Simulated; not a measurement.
Input:

Input:
```yaml
crystal:
  periodic: [false, false, false]
  atoms:
    - {symbol: Al, position_ang: [-1.73173310, -0.05418497, 0.06606052]}
    - {symbol: O, position_ang: [-0.00230557, -0.02819165, 0.01269691]}
    - {symbol: Al, position_ang: [1.72664258, -0.00257200, -0.04138629]}
basis:
  gaussian:
    orbitals: def2-TZVP
hamiltonian:
  xc: b3lyp
  dispersion: d3bj
total_charge: -1
magnetization: {spin_polarized: true, initial_magnetization: 1}
relax: {f_tol: 0.002, max_steps: 150}
```

Task: What final total energy does it print?

Result: -560.25749 Eh (B3LYP-D3(BJ)/def2-TZVP). The basis has 105 functions.
